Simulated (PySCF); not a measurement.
**7-fluoro-1H-indole (SMILES Fc1cccc2cc[nH]c12)**

Cartesian coordinates in Å; atom numbers follow the order of the lines, from 1:
```xyz
16

F    -0.344    2.575   -0.612
C    -0.597    1.269   -0.468
C    -1.881    0.801   -0.283
C    -2.108   -0.584   -0.136
C    -1.069   -1.499   -0.173
C     0.245   -1.029   -0.362
C     1.536   -1.647   -0.453
C     2.450   -0.642   -0.643
N     1.807    0.570   -0.677
C     0.465    0.365   -0.508
H    -2.704    1.517   -0.253
H    -3.133   -0.933    0.009
H    -1.263   -2.567   -0.058
H     1.758   -2.710   -0.385
H     3.531   -0.698   -0.759
H     2.242    1.472   -0.804
```

Level of theory: quadratic response CAM-B3LYP/aug-cc-pVDZ first hyperpolarisability, Taylor convention, gas phase (PySCF). Geometry: PBE0-D3(BJ)/def2-SVP.

Give the tensor of the static β(0;0,0) in the axes of these coordinates.

In au, Taylor convention; rows are the first index (the induced dipole):
|  | xx | yy | zz | xy | xz | yz |
| --- | --- | --- | --- | --- | --- | --- |
| x | +106.5 | +24.2 | +1.8 | -22.4 | -9.5 | +8.2 |
| y | -22.4 | +180.6 | +66.7 | +24.2 | +8.2 | -6.8 |
| z | -9.5 | -6.8 | -18.3 | +8.2 | +1.8 | +66.7 |

Norm of βᵢ = ⅓ Σⱼ (βᵢⱼⱼ + βⱼᵢⱼ + βⱼⱼᵢ): 263.3 au, hyper-Rayleigh value 105.7 au.

Timing: the PySCF run behind this (16 atoms in its input) took 68 s on one thread of Arm Neoverse V2, with a peak memory of 1.2 GiB. The host was shared with other jobs, which can slow a run.
